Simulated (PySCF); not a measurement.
Species: C6H9O2 (doublet state).
SMILES with atom numbers: `[CH2:1]=[C:2]([O:3][CH3:4])[C:5]([CH3:6])[CH:7]=[O:8]` (hydrogens: H9, H10 on C1; H11, H12, H13 on C4; H14, H15, H16 on C6; H17 on C7)

Cartesian coordinates in Å at the GFN2-xTB level; atoms count from 1:
```xyz
17
C6H9O2 angstrom
C      0.6551    1.5294    0.6031
C      0.2298    0.3489    0.0791
O      0.9074   -0.3493   -0.8794
C      2.1204    0.1747   -1.3623
C     -0.9802   -0.2978    0.4760
C     -1.3172   -1.5884   -0.1826
C     -1.8757    0.2246    1.4638
O     -1.7705    1.2573    2.1077
H      0.0602    2.0137    1.3535
H      1.5674    2.0069    0.2972
H      2.4740   -0.5393   -2.1043
H      2.8643    0.2650   -0.5645
H      1.9762    1.1501   -1.8375
H     -0.5204   -2.3144   -0.0153
H     -1.3851   -1.4524   -1.2628
H     -2.2555   -1.9905    0.1904
H     -2.7571   -0.4264    1.6280
```

The hyperfine couplings belong to this conformer and change with its torsions.

Method used: UKS B3LYP, pcH-1 on C H O, non-relativistic, mean-field spin-orbit, GIAO in PySCF 2.14.0. The structure is a single GFN2-xTB conformer in the gas phase; no vibrational or solvent corrections. The geometry wasn't refined by DFT: couplings that depend on bond lengths, twists or pyramidal angles can differ widely from those at the functional's own minimum. No stability test was run, so a lower SCF solution isn't excluded. ⟨S²⟩ is 0.774 where a pure state has 0.75.

Largest spin populations (Mulliken): C5 (+0.56), C1 (+0.49), O8 (+0.22) and C2 (-0.18). Three atoms exceed +0.15. The positive populations add up to 1.33 and the negative ones to -0.33, together 2S = 1. The angles at C5 add up to 360.0°, so it is planar.

Task: Find Q in a(H) = Q·ρ(C) for the protons on the planar carbons that carry spin.

Result: 
```tsv
H	C	ρ(C)	a(H) (G)	a/ρ (G)
H9	C1	+0.488	-10.46	-21.4
H10	C1	+0.488	-10.63	-21.8
```

These protons share one ρ (within 0.01), so their mean ratio, Q = -21.6 G, is no test of linearity. In McConnell's picture π spin on carbon polarises the C–H bond and leaves opposite spin at the proton, which makes Q negative, as found here.

Task: How do the β-proton couplings of this frozen conformer go with θ, the angle between the C–H bond and the normal to the plane of the spin centre's three neighbours, both seen down the bond from centre to carbon?

Result: 
```tsv
β H	on	centre	θ (°)	cos²θ	a (G)
H14	C6	C5	31	0.73	+27.23
H15	C6	C5	32	0.72	+27.05
H16	C6	C5	90	0.00	+0.45
```

Fitting the Heller–McConnell form a = ρ(B0 + B2 cos²θ), with Mulliken ρ = 0.56, gives B0 = 0.8 G and B2 = 65.6 G; with only two distinct angles the two parameters are fixed exactly. By this fit the coupling would be 37.2 G at θ = 0° and 0.5 G at 90°.

Task: What would the freely rotating methyl group on C6 show?

Result: Three equal couplings, a 1:3:3:1 quartet. The mean of the three values of this geometry estimates the splitting: 18.2 G, or 51.2 MHz (three bonds 120° apart have a mean cos²θ of 1/2 at any torsion).

Couplings in gauss use g_iso = 2.0041.

Timing: the PySCF run behind this (17 atoms in its input) took 1.7 min of wall time on one thread of Arm Neoverse V1, with a peak memory of 1.1 GiB. The host was shared with other jobs.
